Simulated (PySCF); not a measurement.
Isomers of C3H10O2Si, mass 106.045 u with the commonest isotopes. Computed with PBE0-D3(BJ)/def2-SVP geometry optimisation, gas phase (PySCF 2.14.0). One conformer each, none proved a minimum here; rigid rotors.

Question: Order these by rotational constant B, smallest first.
A. `[CH3:1][CH:2]([CH3:3])[O:4][SiH2:5][OH:6]` with C1–C2–O4–Si5 -152°, C2–O4–Si5–O6 142°, O4–Si5–O6–H -52°
B. `[CH3:1][CH2:2][O:3][Si@@H:4]([CH3:5])[OH:6]` with C1–C2–O3–Si4 173°, C2–O3–Si4–C5 73°, O3–Si4–O6–H 52°
C. `[CH3:1][O:2][SiH:3]([CH3:4])[O:5][CH3:6]` with C1–O2–Si3–C4 -179°, O2–Si3–O5–C6 64°

Answer: A (1475 MHz), B (1506 MHz), C (2384 MHz).

Question: Order these by out-of-plane moment Σ m c² = (Ia + Ib − Ic)/2, smallest first.
A. `[CH3:1][CH:2]([CH3:3])[O:4][SiH2:5][OH:6]` with C1–C2–O4–Si5 -152°, C2–O4–Si5–O6 142°, O4–Si5–O6–H -52°
B. `[CH3:1][CH2:2][O:3][Si@@H:4]([CH3:5])[OH:6]` with C1–C2–O3–Si4 173°, C2–O3–Si4–C5 73°, O3–Si4–O6–H 52°
C. `[CH3:1][O:2][SiH:3]([CH3:4])[O:5][CH3:6]` with C1–O2–Si3–C4 -179°, O2–Si3–O5–C6 64°

Answer: A (12.35 u·Å²), B (17.38 u·Å²), C (29.82 u·Å²).

Question: Order these by dipole moment, smallest first.
A. `[CH3:1][O:2][SiH:3]([CH3:4])[O:5][CH3:6]` with C1–O2–Si3–C4 -179°, O2–Si3–O5–C6 64°
B. `[CH3:1][CH:2]([CH3:3])[O:4][SiH2:5][OH:6]` with C1–C2–O4–Si5 -152°, C2–O4–Si5–O6 142°, O4–Si5–O6–H -52°
C. `[CH3:1][CH2:2][O:3][Si@@H:4]([CH3:5])[OH:6]` with C1–C2–O3–Si4 173°, C2–O3–Si4–C5 73°, O3–Si4–O6–H 52°

Answer: A (0.89 D), C (1.31 D), B (2.11 D).

```csv
SMILES,point group,Ia (u·Å²),Ib (u·Å²),Ic (u·Å²),κ,μa (D),μb (D),μc (D)
CO[SiH](C)OC,C1,156.06,211.95,308.38,-0.07,0.15,0.33,0.81
CC(C)O[SiH2]O,C1,84.98,342.67,402.95,-0.91,1.50,0.65,1.33
CCO[Si@@H](C)O,C1,95.90,335.69,396.83,-0.88,1.04,0.34,0.73
```

Time and hardware: 3 timed runs behind this (PBE0-D3(BJ)/def2-SVP geometry optimisation; inputs of 16 atoms) needed 60 to 80 s of wall time each, on one thread (processor not recorded).
